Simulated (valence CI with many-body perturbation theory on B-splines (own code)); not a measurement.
**Fr79+: one-electron terms**

Level of theory: configuration interaction combined with many-body perturbation theory (CI+MBPT): six valence electrons over a frozen Dirac-Fock core [He], radial functions for each j: 9 s, 9 p, 8 d, 6 f, 3 g, 1 h, with the one-electron correlation potential Σ1, the two-electron term Σ2, the three-electron term Σ3, Breit, model QED; selected CI, second order for the rest, scaled by the run's own slope (own B-spline code, finite nucleus).

The last digits are not significant, and no measured levels were compared; by estimate large intervals hold to a few tenths of a per cent, small ones and those within an open d or f shell to about a per cent. Among the levels kept, up to 1900 cm⁻¹ of a level comes from second order outside the variational space, and about a tenth of that is noise between levels of different J, which matters for small intervals.

These are the spectroscopic orbitals of the CI (the correlating ones are not listed), shaped by the core and the other valence electrons. h is the expectation value of the core's Dirac-Fock operator, without the valence repulsion; Σ1 is computed up to l = 3 at one energy for each symmetry, that of its lowest orbital but kept below the first core excitation, so for empty shells it is not the orbital's own correlation shift; Breit and QED include the response of the core, and the two lowest orbitals of each symmetry also the frequency dependence of Breit exchange, which makes a step in that column.

| Orbital | h (hartree) | Σ1 (cm⁻¹) | Breit (cm⁻¹) | QED (cm⁻¹) | ⟨r⟩ (bohr) |
| --- | --- | --- | --- | --- | --- |
| 2s1/2 | -1056.1 | -1754 | 219431 | 290453 | 0.06012 |
| 3s1/2 | -453.11 | -449 | 58889 | 81785 | 0.1437 |
| 4s1/2 | -248.58 | -177 | 22806 | 33005 | 0.2653 |
| 5s1/2 | -156.4 | -87.2 | 11260 | 16427 | 0.4241 |
| 2p1/2 | -1046.5 | -5511 | 445907 | 29697 | 0.04888 |
| 3p1/2 | -450.38 | -1289 | 114179 | 6252 | 0.1334 |
| 4p1/2 | -247.46 | -497 | 43651 | 2394 | 0.2557 |
| 5p1/2 | -155.83 | -243 | 21440 | 1170 | 0.4154 |
| 2p3/2 | -927.74 | -2539 | 121459 | 47551 | 0.05786 |
| 3p3/2 | -415.06 | -609 | 34569 | 12527 | 0.1464 |
| 4p3/2 | -232.73 | -239 | 18525 | 5051 | 0.2730 |
| 5p3/2 | -148.38 | -118 | 9330 | 2530 | 0.4369 |
| 3d3/2 | -414.03 | -260 | 3709 | -41.6 | 0.1235 |
| 4d3/2 | -232.3 | -115 | 2055 | 205 | 0.2508 |
| 5d3/2 | -148.16 | -60.1 | 965 | 150 | 0.4155 |
| 3d5/2 | -404.89 | -202 | 1157 | 3625 | 0.1275 |
| 4d5/2 | -228.41 | -88.3 | 645 | 1721 | 0.2558 |
| 5d5/2 | -146.17 | -45.9 | 298 | 920 | 0.4216 |
| 4f5/2 | -228.22 | -18.6 | 19.7 | -417 | 0.2199 |
| 5f5/2 | -146.08 | -10.7 | 16.4 | -199 | 0.3861 |
| 4f7/2 | -226.39 | -16.8 | 6.0 | 398 | 0.2226 |
| 5f7/2 | -145.13 | -9.6 | 5.0 | 219 | 0.3891 |
| 5g7/2 | -145.11 |  | 0.1 | -137 | 0.3396 |
| 5g9/2 | -144.55 |  | 0.0 | 110 | 0.3416 |

Among the shells of the start configuration 2s2 2p4, Σ1 is largest in size for 2p1/2, where it is 0.0024 % of h.

Lowest root of each symmetry, sizes in configuration state functions:

```csv
J,Parity,Roots,Reference,Variational,Second order,Change by selected CI (cm⁻¹),Change by second order (cm⁻¹)
0,even,7,30,37569,73285,-67027,-1
1,even,8,67,60000,237010,-57755,-138
2,even,9,76,60000,402739,-64745,-182
3,even,4,53,59985,379567,-54274,-318
4,even,1,28,43892,172946,-57655,-30
0,odd,5,24,38232,70201,-61716,-3
1,odd,10,61,59996,257668,-73523,-219
2,odd,9,66,59990,385640,-66638,-628
3,odd,5,49,59998,412571,-56461,-587
4,odd,2,28,58971,263154,-54072,-56
5,odd,1,12,44396,64709,-58467,-22
```

Timing: the run behind this took 4.7 min (wall time) on one thread of Intel Xeon at 2.3 GHz. The host was shared, so the time is rough.
